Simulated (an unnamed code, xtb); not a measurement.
Relative energy of two structures of C2H6AlBrO

Structure X: `[CH3][Al]([Br])[CH2]O`, a singlet. Structure Y: a singlet given by its coordinates. Both are isolated molecules in the gas phase, relaxed with PBE-D3(BJ)/def2-SVP; the shapes shown needn't be the lowest conformers.

X (Å):

```xyz
11

C    -0.2297   -0.3990   -2.1456
C     1.2462   -1.2117    0.8857
Al   -0.1892   -1.4274   -0.4792
Br   -1.8470   -2.9573   -0.0728
O     2.0399   -0.0397    0.6335
H     0.3740    0.5280   -2.0624
H     0.1918   -1.0021   -2.9793
H    -1.2630   -0.1241   -2.4396
H     0.7480   -1.0500    1.8684
H     1.8660   -2.1295    1.0461
H     2.5786   -0.2232   -0.1569
```

Y (Å):

```xyz
11

C     0.2140    1.6340   -0.9741
C    -2.2895    0.1022    0.8273
Al   -0.8962    1.4784    0.6319
Br   -0.8584   -1.2183    1.3711
O    -0.8114    2.5410    1.9907
H     1.2714    1.8688   -0.7323
H    -0.1552    2.4433   -1.6400
H     0.2034    0.6899   -1.5568
H    -0.0792    3.1624    2.1246
H    -2.7874   -0.3526   -0.0485
H    -2.9836    0.1545    1.6861
```

Close contacts (Å): C1–Al3 1.96, C2–Al3 1.97, C2–Br4 2.02, Al3–Br4 2.80, Al3–O5 1.73, C1–H6 1.11, C1–H7 1.11, C1–H8 1.11, C2–H10 1.11, C2–H11 1.11, O5–H9 0.97.

Energies in hartree; the thermal terms are from GFN2-xTB frequencies at re-optimised GFN2-xTB minima (ideal gas, soft modes damped towards free rotors, one conformer each, 298.15 K, 1 atm) and include the zero-point energy:

```
                               X            Y
E, CCSD(T)/def2-SVP  −2968.804211  −2968.814848
    E, MP2/def2-SVP  −2968.741552  −2968.753637
  E, MP2/def2-TZVPP  −2969.503322  −2969.522183
  zero-point energy      0.074536      0.073429
       H(298 K) − E      0.083887      0.083062
       G(298 K) − E      0.040288      0.039322
```

Correct the CCSD(T) difference for the basis set by the MP2 change, then work out ΔE, ΔE₀, ΔH and ΔG for X → Y in kcal/mol (1 Eh = 627.51 kcal/mol) and the equilibrium ratio [Y]/[X].

1. Differences Y − X: CCSD(T) −0.010637, MP2 in the small set −0.012085, MP2 in the large set −0.018861 Eh.
2. ΔE = −0.010637 + (−0.018861 − (−0.012085)) = −0.017413 Eh = −10.93 kcal/mol.
3. ΔE₀ = ΔE + ΔZPE = −0.017413 + (−0.001107) Eh = −11.62 kcal/mol.
4. ΔH = ΔE + (−0.000825) Eh = −11.44 kcal/mol.
5. ΔG = ΔE + (−0.000966) Eh = −11.53 kcal/mol, so ΔS = (ΔH − ΔG)/T = +1.2 J/(mol K).
6. kT = 0.9442 mEh, so K = [Y]/[X] = exp(−ΔG/kT) = exp(+19.47) ≈ 2.8 × 10^8.

Structure Y is favoured at this temperature. An error of 1 kcal/mol in ΔG would change K by a factor of 5.4. The basis-set step is large, which makes the value less sure. Mirror images and further conformers aren't counted.

Other levels gave ΔE = −6.0 (PBE-D3(BJ)/def2-SVP); −3.6 (HF/def2-SVP); −7.6 (MP2/def2-SVP); −6.7 (CCSD(T)/def2-SVP) kcal/mol. The correlated steps freeze 17 core orbitals; the filled d shell of Br is correlated, in a basis made for valence electrons. Programs: unnamed code, xtb 6.7.1.

Wall times with 11 atoms in the input: unnamed code (9 runs), 0.16 to 38 s each. They ran on 2 threads of Intel Xeon 6975P-C (Granite Rapids). Each time covers all that its run computed. The hosts were shared, and the unnamed code was a development build.
